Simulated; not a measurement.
Family: bare boron clusters. All species are isolated molecules in the gas phase. Each species was relaxed from one start; no search for lower structures was made at this level. Multiplicities of some members were assumed. Strings in code marks are SMILES.

The LUMO from two functionals at the same geometries (PBE0-D3(BJ)/def2-SVP), both: PBE-D3(BJ)/def2-SVPD and CAM-B3LYP-D3(BJ)/def2-SVPD.

```tsv
species	PBE-D3(BJ)/def2-SVPD (eV)	CAM-B3LYP-D3(BJ)/def2-SVPD (eV)
B7+ (capped hexagon)	-10.54	-8.45
B12 (quasi-planar)	-4.27	-2.45
B20 double ring	-4.04	-2.63
B24 double ring	-4.36	-3.27
B36 (hexagon with a central hole)	-4.54	-3.04
```

Over these rows, drawn at random from the members with no instability flagged (it was tested for open shells, ions and some series alone), PBE minus CAM-B3LYP-D3(BJ): mean -1.58 eV, from -2.10 eV to -1.09 eV.
